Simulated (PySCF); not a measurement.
Compound: CBrF₃.
Structure used (PBE0-D3(BJ)/def2-SVP), in Å, numbered top down from 1:
```xyz
5
CBrF3 angstrom
F     -0.5806   -0.6057   -1.0727
C     -0.1158    0.0041   -0.0009
F     -0.5958   -0.5922    1.0718
F     -0.5220    1.2574   -0.0114
Br     1.8142   -0.0636    0.0132
```

Computed, not measured: core-valence-separated Tamm–Dancoff BHandHLYP/aug-pcX-1 (def2-SVPD on Br) in PySCF, non-relativistic, gas phase, PBE0-D3(BJ)/def2-SVP geometry. No empirical shift is added; at this level the pattern usually sits a few eV under experiment.

(1) What does the C 1s absorption edge look like?

(2) List the fluorine K-edge absorption lines.

Results:

(1) 
```csv
E (eV),f,core hole on,main final orbital
290.22,0.0770,C2,LUMO (81 %)
293.60,0.1972,C2,"LUMO+10/LUMO+11 (2 roots, f summed)"
295.13,0.0067,C2,LUMO+1 (73 %)
296.30,0.0001,C2,LUMO+2 (86 %)
296.68,0.0039,C2,"LUMO+3/LUMO+4 (2 roots, f summed)"
```

The first line with a tenth or more of the strongest one's intensity is at 290.22 eV (f = 0.077), with the hole on C2 (CF3 carbon). The strongest listed is at 293.60 eV (f = 0.197, sum of 2; C2).

(2) 
```json
{"E (eV)": "686.44", "f": "0.0600", "core hole on": "F1/F3/F4", "main final orbital": "LUMO (3 roots, f summed)"}
{"E (eV)": "688.18", "f": "0.0274", "core hole on": "F1/F3/F4", "main final orbital": "LUMO+1 (3 roots, f summed)"}
{"E (eV)": "688.97", "f": "0.0676", "core hole on": "F1/F3/F4", "main final orbital": "spread (3 roots, f summed)"}
{"E (eV)": "689.53", "f": "0.0317", "core hole on": "F1/F3/F4", "main final orbital": "LUMO+3/LUMO+4 (3 roots, f summed)"}
{"E (eV)": "689.70", "f": "0.0158", "core hole on": "F1/F3/F4", "main final orbital": "LUMO+2 (3 roots, f summed)"}
```

The first line with a tenth or more of the strongest one's intensity is at 686.44 eV (f = 0.060, sum of 3), with the hole on F1/F3/F4 (fluorine of a CF3 group). The strongest listed is at 688.97 eV (f = 0.068, sum of 3; F1/F3/F4).

Roots within 0.03 eV whose holes lie on the same, on equivalent or on shared atoms are summed into one line, and the highest roots are left out, as the search may have cut off their partners. Final orbitals are the ground state's empty Kohn–Sham orbitals.

Question: What length of transition dipole belongs to the line at 290.22 eV?

Answer: From f = (2/3) ΔE |μ|² in atomic units, with ΔE = 10.665 Eh and f = 0.0770: |μ| = 0.104 au = 0.26 D.

The list ends where the root search ended, not at a threshold. Relativistic effects, spin–orbit coupling among them, are left out although an element past zinc is present.

Cost: the PySCF run behind this (5 atoms in its input) took 18 s of wall time on one thread (processor not recorded).
